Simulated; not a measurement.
All-electron atom: Bh I in [Rn] 5f14 6d4.75 7s2 6f0.25 (fractional occupations, a model configuration). Calculated with a radial shooting solver on a logarithmic mesh with Libxc functionals: Dirac Kohn-Sham, exchange-only LDA, spin-unpolarised, spherical densities, finite nucleus; open shells are shared between the two j in proportion to 2j + 1; Fermi nuclear charge, rms radius 5.97 fm (estimated from 0.836 A^(1/3) + 0.57 fm).

Spin-orbit splittings of the eigenvalues, e(l+1/2) - e(l-1/2), with zeta = 2 splitting/(2l+1) and mean radii in bohr:

| shell | occ. | splitting (eV) | zeta (eV) | <r> j=l-1/2 | <r> j=l+1/2 |
|---|---|---|---|---|---|
| 2p | 6 | 8381 | 5588 | 0.03456 | 0.04706 |
| 3p | 6 | 2005 | 1337 | 0.1075 | 0.1298 |
| 3d | 10 | 362.2 | 144.9 | 0.1109 | 0.1171 |
| 4p | 6 | 560.6 | 373.7 | 0.2447 | 0.2862 |
| 4d | 10 | 94.81 | 37.92 | 0.2782 | 0.2896 |
| 4f | 14 | 27.34 | 7.811 | 0.2697 | 0.2750 |
| 5p | 6 | 155.0 | 103.3 | 0.5075 | 0.5920 |
| 5d | 10 | 22.43 | 8.972 | 0.6345 | 0.6616 |
| 5f | 14 | 4.089 | 1.168 | 0.8227 | 0.8452 |
| 6p | 6 | 27.75 | 18.50 | 1.147 | 1.404 |
| 6d | 4.75 | 1.682 | 0.6728 | 2.076 | 2.279 |
| 6f | 0.25 | 7.405e-09 | 2.116e-09 | 52.47 | 52.47 |

The run behind this took 0.35 s on one thread (processor not recorded).
